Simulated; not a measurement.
Task: Ionisation ladder of fermium, from Fm XXIII to Fm XLIV. Each ion is in the ground configuration listed by NIST, and IE = E(next ion) - E(this ion). Calculated with a radial shooting solver on a logarithmic mesh with Libxc functionals: scalar-relativistic Kohn-Sham, exchange-only LDA, spin-polarised, spherical densities, point nucleus; open shells are filled with parallel spins first (spin-orbit coupling, left out, can overturn this in heavy ions).

species              configuration  IE, Delta-SCF (eV)  -e(HOMO) (eV)     HOMO  <r> HOMO (bohr)
Fm XXIII            [Xe] 4f14 5d10              621.92         606.38       5d            0.684
Fm XXIV              [Xe] 4f14 5d9              654.14         638.47  5d down            0.678
Fm XXV               [Xe] 4f14 5d8              686.65         670.86  5d down            0.672
Fm XXVI              [Xe] 4f14 5d7              719.40         703.52  5d down            0.667
Fm XXVII             [Xe] 4f14 5d6              752.32         736.39  5d down            0.661
Fm XXVIII            [Xe] 4f14 5d5              794.67         778.17    5d up            0.656
Fm XXIX              [Xe] 4f14 5d4              829.00         812.39    5d up            0.651
Fm XXX               [Xe] 4f14 5d3                   ?         846.88    5d up            0.645
Fm XXXI              [Xe] 4f14 5d2              898.43         881.62    5d up            0.640
Fm XXXII             [Xe] 4f14 5d1              933.42         916.56    5d up            0.635
Fm XXXIII                [Xe] 4f14              1138.3         1120.4       5p            0.587
Fm XXXIV    [Kr] 4d10 4f14 5s2 5p5              1176.1         1158.3  5p down            0.583
Fm XXXV     [Kr] 4d10 4f14 5s2 5p4              1213.5         1196.0  5p down            0.579
Fm XXXVI    [Kr] 4d10 4f14 5s2 5p3              1260.6         1242.3    5p up            0.576
Fm XXXVII   [Kr] 4d10 4f14 5s2 5p2              1299.4         1281.1    5p up            0.573
Fm XXXVIII  [Kr] 4d10 4f14 5s2 5p1              1337.9         1319.8    5p up            0.569
Fm XXXIX        [Kr] 4d10 4f14 5s2              1564.5         1544.9       5s            0.520
Fm XL           [Kr] 4d10 4f14 5s1                   ?         1590.7    5s up            0.518
Fm XLI              [Kr] 4d10 4f14              1914.6         1878.5       4f            0.291
Fm XLII             [Kr] 4d10 4f13                   ?         1952.4  4f down            0.288
Fm XLIII            [Kr] 4d10 4f12                   ?         2027.1  4f down            0.286
Fm XLIV             [Kr] 4d10 4f11              2140.2         2102.9  4f down            0.283

Estimate the withheld Delta-SCF values.

Result: Fm XXX: 863.61 eV (NIST 871); Fm XL: 1610.5 eV (NIST 1600); Fm XLII: 1988.8 eV (NIST 1850); Fm XLIII: 2064.1 eV (NIST 1940).

Timing: 23 timed runs behind this took 0.23 to 0.33 s of wall time each (median 0.28 s), on one thread (processor not recorded).
